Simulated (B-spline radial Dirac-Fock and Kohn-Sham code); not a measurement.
**Magnetic form factor of the 3d shell of Cm⁶⁹⁺**

System: curium as Cm⁶⁹⁺ in the configuration 1s2 2s2 2p6 3s2 3p6 3d9.

The computed values come from a radial B-spline solver: relativistic Hartree-Fock (Dirac-Fock) wave functions, averaged over the configuration. ⟨j_K⟩ is the integral of the 3d radial density with the spherical Bessel function j_K(4πsr), s = sin θ/λ.

```tsv
s (Å⁻¹)	⟨j0⟩	⟨j2⟩	⟨j4⟩
0	1.0000	0.0000	0.0000
0.05	0.9997	0.0001	0.0000
0.06	0.9995	0.0002	0.0000
0.08	0.9991	0.0003	0.0000
0.1	0.9986	0.0005	0.0000
0.13	0.9977	0.0009	0.0000
0.17	0.9961	0.0016	0.0000
0.21	0.9940	0.0024	0.0000
0.26	0.9909	0.0036	0.0000
0.34	0.9845	0.0062	0.0000
0.42	0.9764	0.0094	0.0000
0.54	0.9612	0.0154	0.0001
0.68	0.9393	0.0240	0.0002
0.86	0.9046	0.0373	0.0006
1.09	0.8513	0.0574	0.0015
1.38	0.7726	0.0859	0.0036
```

Radial moments of the shell: ⟨r²⟩ = 0.01839, ⟨r⁴⟩ = 0.0005711, ⟨r⁶⟩ = 2.686e-05 in powers of bohr.
